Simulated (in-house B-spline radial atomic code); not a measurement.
Ionisation energies along the 80-electron series, configuration [Xe] 4f14 5d10 6s2, as differences of self-consistent energies. Dirac energy differences include first-order Breit, QED and recoil terms. NIST's values go from ground level to ground level; the uncertainty of those that are theory runs from under 0.1 % in few-electron ions to several per cent in heavy many-electron ones. Computed with a B-spline radial code for spherical atoms: Dirac-Hartree-Fock, average of the configuration, finite nuclei.

```json
{"ion": "Ra8+", "configuration after": "[Xe] 4f14 5d10 6s1", "ionisation energy (eV)": "124.32", "IE/(q+1)² (eV)": "1.5348", "-ε less Coulomb ΔSCF (eV)": "0.2969", "Breit and QED recoil part (eV)": "-0.21393", "tabulated value (eV)": "124", "tabulated kind": "tabulated theory", "computed minus tabulated (eV)": "0.32"}
{"ion": "Ac9+", "configuration after": "[Xe] 4f14 5d10 6s1", "ionisation energy (eV)": "?", "IE/(q+1)² (eV)": "?", "-ε less Coulomb ΔSCF (eV)": "?", "Breit and QED recoil part (eV)": "?", "tabulated value (eV)": "?", "tabulated kind": "tabulated theory", "computed minus tabulated (eV)": "?"}
{"ion": "Th10+", "configuration after": "[Xe] 4f14 5d10 6s1", "ionisation energy (eV)": "164.73", "IE/(q+1)² (eV)": "1.3614", "-ε less Coulomb ΔSCF (eV)": "0.29909", "Breit and QED recoil part (eV)": "-0.27969", "tabulated value (eV)": "165", "tabulated kind": "tabulated theory", "computed minus tabulated (eV)": "-0.27"}
{"ion": "Pa11+", "configuration after": "[Xe] 4f14 5d10 6s1", "ionisation energy (eV)": "?", "IE/(q+1)² (eV)": "?", "-ε less Coulomb ΔSCF (eV)": "?", "Breit and QED recoil part (eV)": "?", "tabulated value (eV)": "?", "tabulated kind": "tabulated theory", "computed minus tabulated (eV)": "?"}
{"ion": "U12+", "configuration after": "[Xe] 4f14 5d10 6s1", "ionisation energy (eV)": "209.35", "IE/(q+1)² (eV)": "1.2388", "-ε less Coulomb ΔSCF (eV)": "0.30304", "Breit and QED recoil part (eV)": "-0.35498", "tabulated value (eV)": "210", "tabulated kind": "tabulated theory", "computed minus tabulated (eV)": "-0.65"}
{"ion": "Np13+", "configuration after": "[Xe] 4f14 5d10 6s1", "ionisation energy (eV)": "233.24", "IE/(q+1)² (eV)": "1.19", "-ε less Coulomb ΔSCF (eV)": "0.30555", "Breit and QED recoil part (eV)": "-0.39662", "tabulated value (eV)": "233", "tabulated kind": "tabulated theory", "computed minus tabulated (eV)": "0.24"}
```

(1) Fill in the row of Ac9+.

(2) Fill in the row of Pa11+.

Answers

(1) ionisation energy (eV): 143.99; IE/(q+1)² (eV): 1.4399; -ε less Coulomb ΔSCF (eV): 0.29775; Breit and QED recoil part (eV): -0.24571; tabulated value (eV): 143.9; computed minus tabulated (eV): 0.09.

(2) ionisation energy (eV): 186.52; IE/(q+1)² (eV): 1.2953; -ε less Coulomb ΔSCF (eV): 0.30091; Breit and QED recoil part (eV): -0.31622; tabulated value (eV): 187; computed minus tabulated (eV): -0.48.

Timing: 12 timed runs behind this needed 1.1 to 2.3 s of wall time each (median 1.6 s), on one thread (processor not recorded).
